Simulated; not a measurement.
Reactions of C₂H₉AlOSi (`C[CH2][AlH][O][SiH3]`).

Isolated molecules relaxed with PBE0-D4/def2-TZVP; ΔE leaves out vibrations. CBS: MP2 limit from def2 TZ/QZ plus the TZ coupled-cluster correction, frozen cores. This one scheme is used for every species. DFT in def2-TZVPP. Elements past krypton have def2 core potentials. For Br, Te outer-core shells are correlated without core-valence functions, which leaves a few kJ/mol of doubt a bond. Scalar relativity is left out up to krypton. Each species was taken in one conformer, which may not be the lowest.

```tsv
reaction	PBE0-D4 (kcal/mol)	CCSD/CBS(def2) (kcal/mol)	ωB97X-V (kcal/mol)	ωB97M-V (kcal/mol)	CCSD(T)/CBS(def2) (kcal/mol)
`C[CH2][AlH][O][SiH3]` + `[CH3][Zn][F]` → `[CH3][AlH][O][SiH3]` + `C[CH2][Zn][F]`	0.5	0.4	0.5	0.5	0.4
`C[CH2][AlH][O][SiH3]` + SiH₄ → `[SiH3][O][AlH][SiH3]` + `CC`	-5.7	-3.7	-3.8	-2.0	-3.6
`C[CH2][AlH][O][SiH3]` + `BrC1=C[SiH2]1` → `[SiH3][O][AlH][Br]` + `CCC1=C[SiH2]1`	-47.7	-50.0	-48.6	-48.3	-49.1
`C[CH2][AlH][O][SiH3]` + `C=[C](Cl)[AlH][SiH3]` → `C[CH2][AlH][AlH][SiH3]` + `C=C(Cl)O[SiH3]`	51.1	59.0	55.2	58.2	58.3
`C[CH2][AlH][O][SiH3]` + H₂ → `[AlH2][O][SiH3]` + `CC`	-7.0	-8.2	-7.9	-7.0	-6.9
`C[CH2][AlH][O][SiH3]` + HBr → `C[CH2][AlH][Br]` + `O[SiH3]`	-3.1	-1.8	-1.6	-1.8	-1.9
`C[CH2][AlH][O][SiH3]` + H₂Te → `C[CH2][AlH][TeH]` + `O[SiH3]`	6.5	8.9	10.0	9.8	8.1
`C[CH2][AlH][O][SiH3]` + `OCS[SiH3]` → `[SiH3]OCS[SiH3]` + `C[CH2][AlH][OH]`	7.0	6.9	6.5	6.4	6.6
`C[CH2][AlH][O][SiH3]` + `O[SiH](O)[SiH3]` → `O[SiH]([SiH3])O[SiH3]` + `C[CH2][AlH][OH]`	2.3	2.3	2.4	2.3	2.1
`C[CH2][AlH][O][SiH3]` + H–F → `F[CH2][AlH][O][SiH3]` + CH₄	13.1	14.1	10.9	11.7	14.5
```

Largest T1 diagnostic: 0.016, for `[CH3][Zn][F]`.

Wall times of runs on species here (2 to 15 atoms): PBE0-D4/def2-TZVPP single point (28 runs), 0.05 to 10 s each on 2 to 4 threads; PBE0-D4/def2-TZVP vibrational analysis (21 runs), 0.15 s to 3.6 min each on 2 to 4 threads, plus one NVIDIA H100 GPU for 2 of the runs. They ran on various AMD EPYC, Arm Neoverse and Intel Xeon processors (where recorded). Some hosts and some GPUs were shared with other jobs. The program was a development build.
